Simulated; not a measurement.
A set of 12 reactions (atomization), with CCSD(T)/CBS values in kJ/mol:

```csv
reaction,ΔE
`CC(C)NC(C)C` → 6 C• + 15 H• + N•,8599.2
`C=C(F)[CH2][InH2]` → 3 C• + F• + 6 H• + In•,3900.0
`CC(F)(F)OCF` → 3 C• + 3 F• + 5 H• + O•,4808.1
`NC1CCCCC1` → 6 C• + 13 H• + N•,8081.5
`FC([SiH3])(Cl)Cl` → C• + 2 Cl• + F• + 3 H• + Si•,2451.9
`F[Si](F)(F)O[SiH3]` → 3 F• + 3 H• + O• + 2 Si•,3741.8
`CN(C)B(O)O` → B• + 2 C• + 8 H• + N• + 2 O•,5709.5
`C1CSCO1` → 3 C• + 6 H• + O• + S•,4292.2
`F/C=N\C[SeH]` → 2 C• + F• + 4 H• + N• + Se•,3295.4
`C[SiH2][CH2][AlH][F]` → Al• + 2 C• + F• + 8 H• + Si•,4651.1
`CO[Si](F)I`• → C• + F• + 3 H• + I• + O• + Si•,2927.3
`C[CH](C)[Zn][NH2]` → 3 C• + 9 H• + N• + Zn (atom),4929.0
```

Gas-phase electronic energies from the program, PBE0-D4/def2-TZVP geometries. CCSD(T)/CBS is the MP2 limit (def2-TZVPP, def2-QZVPP) plus CCSD(T) − MP2 in def2-TZVPP, frozen cores. This one scheme is used for every species, atoms too. For atomizations the MP2-based limit and the directly extrapolated one differ by several kJ/mol either way, and by 10 to 25 for some Ge, Se and Sn compounds, so smaller differences from it don't rank the levels. Functionals use def2-TZVPP. B3LYP here is the variant with VWN-RPA as its local correlation; programs differ in this. HSE06 is defined as in plane-wave codes. No spin–orbit coupling; open shells (•) take unrestricted orbitals. Spin–orbit coupling would lower the free atoms: a little for Al, B, C, Cl, F, O, S, Si; clearly for Se; strongly for I, In. Elements past krypton have def2 core potentials. Bonds to I, In, Se, Zn are less sure, by a few kJ/mol each and by 10 to 20 or more in all where they break to atoms, as the def2 sets lack core-valence functions. Scalar relativity is left out up to krypton. Each species was taken in one conformer, which may not be the lowest.

(1) Give the mean, mean absolute and largest difference (level minus CCSD(T)/CBS, kJ/mol) for: revPBE-D4, BLYP-D4, B97M-V, B3LYP-D4, HSE06-D4, ωB97X-V, B2PLYP, revPBE, BLYP, B3LYP, HSE06, BHLYP, MP2/def2-SVP, MP2/def2-TZVPP. (Estimate.)

The largest T1 diagnostic in the set is 0.018, for Al• (customary mark 0.045).

CCSD(T)/CBS is a level of theory with its own doubt, and the functionals carry their triple-zeta basis error, so these figures describe this set and don't rank the functionals.

Answers

(1) The program gave:
```
         level    mean  mean absolute  largest
     revPBE-D4   -24.2           33.9   -145.5
       BLYP-D4   -17.2           27.9    -67.7
        B97M-V     1.6           11.7    -30.9
      B3LYP-D4   -11.1           19.2    -67.4
      HSE06-D4    13.4           39.2   -107.0
       ωB97X-V    10.2           15.8     26.2
        B2PLYP   -56.4           56.4    -81.5
        revPBE  -108.9          108.9   -204.1
          BLYP   -75.5           75.8   -136.8
         B3LYP   -53.4           53.4    -99.5
         HSE06    -7.3           29.7   -122.7
         BHLYP  -180.9          180.9   -240.3
  MP2/def2-SVP  -189.1          189.1   -307.8
MP2/def2-TZVPP   -36.2           41.3   -118.9
```

Wall times of runs on species here (8 to 22 atoms): BLYP-D4/def2-TZVPP single point (12 runs), 1.8 to 14 s each on 2 to 4 threads, plus one NVIDIA H100 GPU for 2 of the runs; PBE-D4/def2-TZVPP single point (12 runs), 2.1 to 11 s each on 2 to 4 threads, plus one NVIDIA H100 GPU for 2 of the runs; B3LYP-D4/def2-TZVPP single point (12 runs), 4.2 to 13 s each on 2 to 4 threads, plus one NVIDIA H100 GPU for 2 of the runs; B97M-V/def2-TZVPP single point (12 runs), 6.5 to 19 s each on 2 to 4 threads, plus one NVIDIA H100 GPU for 2 of the runs; PBE0-D4/def2-TZVP relaxation (12 runs), 21 s to 2.8 min each on 2 to 4 threads, plus one NVIDIA H100 GPU for 3 of the runs; CCSD(T)/def2-TZVPP single point (11 runs), 16 s to 13 min each on 2 to 4 threads, plus one NVIDIA H100 GPU for 3 of the runs. They ran on various AMD EPYC, Arm Neoverse and Intel Xeon processors. The hosts and some GPUs were shared, so the times are rough. The program was a development build.
